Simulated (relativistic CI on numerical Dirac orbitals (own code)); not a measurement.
**What each ingredient does to the levels of Hs¹⁰⁶⁺**

Base calculation: Dirac-Coulomb-Breit CI, KLI orbitals optimised for each configuration, a model potential for QED, unscaled Slater integrals.

CI space: 1s², 1s2s, 1s2p, 1s3s, 1s3p, 1s3d, 1s4s, 1s4p, 1s4d, 1s4f, 1s5s, 1s5p, 1s5d, 1s5f, 1s5g, 1s6s, 1s6p, 1s6d, 2s². Levels of other configurations are missing.

Variants: (1) non-relativistic limit. Shifts of the energy above 1s² ¹S0, in eV, for the lowest level and the first level of each name with at least 55 % of one term (blank where a level changes its place among those of its configuration and J or its character, or is not in the variant):

```
    Level    Base    Δ(1)
  1s² ¹S0       0       0
 1s2s ³S1  141176  -23463
1s2p ³P°1  141262  -23442
1s2p ³P°0  141501  -23681
 1s2s ¹S0  141598  -23758
1s2p ³P°2  151229  -33409
1s2p ¹P°1  151304  -33385
 1s3s ³S1  170538  -31063
1s3p ³P°1  170552  -31047
1s3p ³P°0  170611  -31106
 1s3s ¹S0  170648  -31139
1s3p ³P°2  173525  -34020
 1s3d ³D2  173529  -34006
 1s3d ³D1  173542  -34019
```

At this charge energies of transitions that change n are usually good to better than 1 %, and those within a shell (Δn = 0) to a few per cent.

Ionisation energy from the two ground configurations alone: base 191798 eV. The NIST ASD value (theoretical) is 191784 eV.

LS names give the leading component of a level, which can be under half, so a name can repeat, a term be missing and a line seem to break the LS rules.

Run times: of two timed runs behind this, the shorter took 0.35 s of wall time and the longer 4 s, on one thread (processor not recorded).
